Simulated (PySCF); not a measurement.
## Finite-field polarisability of Po (polonium, neutral)

[Xe] 4f14 5d10 6s2 6p4, high-spin 3P determinant. Calculation: PySCF 2.14, in aug-cc-pVTZ-PP with one added diffuse shell each of d, f type with ECP60MDF (6s5p5d3f, 67 functions); a scalar-relativistic core potential. Frozen: 5s2 5p6 5d10. Energy changes in a uniform field (μhartree):

| axis | F (au) | HF | MP2 | CCSD | CCSD(T) |
| --- | --- | --- | --- | --- | --- |
| x | 0.0022 | -100.449 | -103.014 | -103.104 | -103.598 |
| x | 0.0044 | -402.053 | -412.342 | -412.702 | -414.687 |
| y | 0.002 | -102.701 | -105.651 | -105.408 | -106.190 |
| y | 0.004 | -411.247 | -423.089 | -422.106 | -425.250 |

By symmetry the remaining axis equals x.

(1) Derive α along x at CCSD(T) from the two fields.

(2) And the mean polarisability at each level?

Spin-orbit coupling is strong in this species (close to jj coupling), so the high-spin LS determinant is a model state, not a physical level.

Results:

(1) With ΔE = −αF²/2 − γF⁴/24, α = −(16 ΔE(F) − ΔE(2F))/(6F²) = 42.80 bohr³.

(2) The components xx, yy, zz at CCSD(T) are 42.80, 53.07, 42.80, the third axis being equal by symmetry to one of the two computed. Means: HF 44.78, MP2 45.97, CCSD 45.96, CCSD(T) 46.22 bohr³. Reference: 44 ± 4 bohr³ (recommended; Schwerdtfeger and Nagle, table of static dipole polarizabilities (2023 update)).
